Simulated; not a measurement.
Values are calculated unless marked as measured or tabulated.
Question: These are the eigenvalues of the occupied orbitals of an atom or ion with whole-number occupations (eV). Level of theory: scalar-relativistic Kohn-Sham, Slater X-alpha with alpha = 0.9, spin-polarised, spherical densities, finite nucleus; Fermi nuclear charge, rms radius of each element as measured or else 0.836 A^(1/3) + 0.57 fm (a radial shooting solver on a logarithmic mesh with Libxc functionals).

orbital  eigenvalue
1s up     -142888.5
1s down   -142888.5
2s up     -27683.53
2s down   -27683.50
2p up     -22280.39
2p down   -22280.37
3s up     -7195.490
3s down   -7195.088
3p up     -5721.944
3p down   -5721.523
3d up     -4603.672
3d down   -4603.327
4s up     -1931.405
4s down   -1931.107
4p up     -1450.429
4p down   -1450.147
4d up     -1023.359
4d down   -1023.046
4f up     -591.3609
4f down   -590.9328
5s up     -451.8593
5s down   -450.5598
5p up     -296.9309
5p down   -295.3386
5d up     -150.1009
5d down   -148.3017
6s up      -70.8053
6s down    -69.2033
6p up      -34.9310
6p down    -33.5736
5f up      -16.4301
5f down    -14.6414
7s up      -11.1184

Which element is it, and in what charge state? The configuration may be excited. Open shells, if any, are filled with parallel spins first.

Answer: Z = 100, fermium, charge +1: Fm+ in [Rn] 5f12 7s1. The list shows which subshells hold electrons but not how many an open one holds; the 1s level, -5251.1 hartree, gives Z - s = 102.5 by -(Z - s)^2/2, which with screening and relativity narrows Z to a few neighbours, and the depths of the outer levels then fix element, charge and occupations together.

Timing: the run behind this needed 0.42 s on one thread (processor not recorded).
